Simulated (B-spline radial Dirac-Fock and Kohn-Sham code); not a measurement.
## X-ray scattering factor of Md⁹⁷⁺

System: the Md⁹⁷⁺ ion in the configuration [He] 2s2.

Calculated with a radial atomic solver, using Dirac-Fock orbitals of the configuration average with a finite nucleus. f₀ is the Fourier transform of the spherical electron density, S the Waller-Hartree incoherent function, and s = sin θ/λ.

| s (Å⁻¹) | f₀ | S |
| --- | --- | --- |
| 0 | 4.000 | 0.000 |
| 0.05 | 4.000 | 0.000 |
| 0.1 | 4.000 | 0.001 |
| 0.15 | 3.999 | 0.002 |
| 0.2 | 3.998 | 0.003 |
| 0.25 | 3.997 | 0.005 |
| 0.3 | 3.996 | 0.008 |
| 0.35 | 3.995 | 0.010 |
| 0.4 | 3.993 | 0.014 |
| 0.45 | 3.991 | 0.017 |
| 0.5 | 3.989 | 0.021 |
| 0.6 | 3.985 | 0.030 |
| 0.7 | 3.979 | 0.041 |
| 0.8 | 3.973 | 0.054 |
| 0.9 | 3.966 | 0.068 |
| 1 | 3.958 | 0.083 |
| 1.1 | 3.949 | 0.101 |
| 1.2 | 3.940 | 0.119 |
| 1.4 | 3.918 | 0.161 |
| 1.6 | 3.894 | 0.207 |
| 1.8 | 3.867 | 0.259 |
| 2 | 3.837 | 0.315 |
| 2.5 | 3.750 | 0.472 |
| 3 | 3.649 | 0.647 |
| 3.5 | 3.537 | 0.832 |
| 4 | 3.416 | 1.019 |
| 5 | 3.159 | 1.377 |
| 6 | 2.896 | 1.687 |

f₀ starts at the number of electrons, 4. The sum of ⟨r²⟩ over the electrons is 0.005770 bohr².
